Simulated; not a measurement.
Exchange energies: the exact (Fock) value of the Kohn-Sham orbitals and density-functional approximations, as 100 (|E| - |E exact|)/|E exact|, negative where the magnitude is too small. Species: Co4+ [Ar] 3d5; Og [Rn] 5f14 6d10 7s2 7p6; Bh [Rn] 5f14 6d5 7s2. All-electron calculation, non-relativistic Kohn-Sham, PBE, spin-polarised, spherical densities, point nucleus. Program: a radial shooting solver on a logarithmic mesh with Libxc functionals. Every spin shell is full or empty, so the densities are truly spherical. Functionals are evaluated on that one density, not self-consistently.

| functional | Co4+ | Og | Bh |
|---|---|---|---|
| exact (hartree) | -56.6147 | -645.760 | -553.071 |
| LDA | -6.50 | -3.22 | -3.33 |
| B88 | +0.02 | +0.01 | +0.05 |
| revPBE | -0.22 | -0.30 | -0.27 |
| RPBE | -0.12 | -0.28 | -0.24 |
| WC | -1.23 | -0.56 | -0.55 |
| SOGGA | -2.95 | -1.57 | -1.60 |
| EV93 | +0.42 | -0.64 | -0.58 |
| SCAN | +0.25 | -0.09 | -0.03 |
| r2SCAN | -0.01 | -0.30 | -0.25 |
| TASK | -2.64 | -1.61 | -1.62 |

Timing: 3 timed runs behind this needed 0.13 to 0.35 s of wall time each, on one thread (processor not recorded).
